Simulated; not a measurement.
Og, configuration [Rn] 5f14 6d10 7s2 7p5 7d1 (a chosen configuration; the ground configuration is not known). Method: Dirac Kohn-Sham, LDA (Slater exchange, Perdew-Zunger correlation), spin-unpolarised, spherical densities, finite nucleus; open shells are shared between the two j in proportion to 2j + 1; Fermi nuclear charge, rms radius 6.14 fm (estimated from 0.836 A^(1/3) + 0.57 fm); computed with a radial shooting solver on a logarithmic mesh with Libxc functionals.

Unscreened Slater integrals over Kohn-Sham orbitals (cm^-1). Large and small components are both included.

| integral | value |
|---|---|
| F0(7d5/2,7d5/2) | 26912 |
| F2(7d5/2,7d5/2) | 12962 |
| F4(7d5/2,7d5/2) | 8184.3 |
| F0(7d5/2,7d3/2) | 28450 |
| F2(7d5/2,7d3/2) | 13584 |
| G2(7d5/2,7d3/2) | 13510 |
| G4(7d5/2,7d3/2) | 8531.1 |
| F0(7d5/2,7p3/2) | 35666 |
| F2(7d5/2,7p3/2) | 11160 |
| G1(7d5/2,7p3/2) | 8998.9 |
| G3(7d5/2,7p3/2) | 5534.7 |
| F0(7d5/2,7p1/2) | 36469 |
| G3(7d5/2,7p1/2) | 2005.5 |
| F0(7d3/2,7d3/2) | 30304 |
| F2(7d3/2,7d3/2) | 14572 |
| F0(7d3/2,7p3/2) | 39668 |
| F2(7d3/2,7p3/2) | 14088 |
| G1(7d3/2,7p3/2) | 13007 |
| G3(7d3/2,7p3/2) | 7940.5 |
| F0(7d3/2,7p1/2) | 40870 |
| G1(7d3/2,7p1/2) | 4992.4 |
| F0(7p3/2,7p3/2) | 70616 |
| F2(7p3/2,7p3/2) | 38461 |
| F0(7p3/2,7p1/2) | 79855 |
| G2(7p3/2,7p1/2) | 33629 |
| F0(7p1/2,7p1/2) | 96504 |

Time and hardware: the run behind this took 0.31 s (wall time) on one thread (processor not recorded).
